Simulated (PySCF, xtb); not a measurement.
C3H7ClSi, SMILES Cl/C=C/[SiH2]C. One conformer was computed; it need not be the lowest.

Harmonic wavenumbers (cm⁻¹) from GFN2-xTB run with xtb at its own minimum, in rising order: 40, 106, 119, 184, 231, 311, 458, 567, 668, 700, 739, 758, 775, 784, 827, 848, 992, 1176, 1257, 1370, 1482, 1485, 1633, 2216, 2237, 3035, 3036, 3045, 3054, 3076.

Task: What does PySCF with PBE0-D3(BJ)/def2-SVP give at its own minimum? (The exact figures need the calculation; the answer reports its results.)

Result: 72, 126, 149, 202, 259, 334, 488, 648, 684, 727, 795, 818, 838, 884, 906, 942, 983, 1175, 1262, 1299, 1429, 1431, 1666, 2216, 2219, 3060, 3166, 3170, 3177, 3212. Paired by order, the mean absolute difference is 51 cm⁻¹ and the zero-point energies are 53.2 and 54.8 kcal/mol.
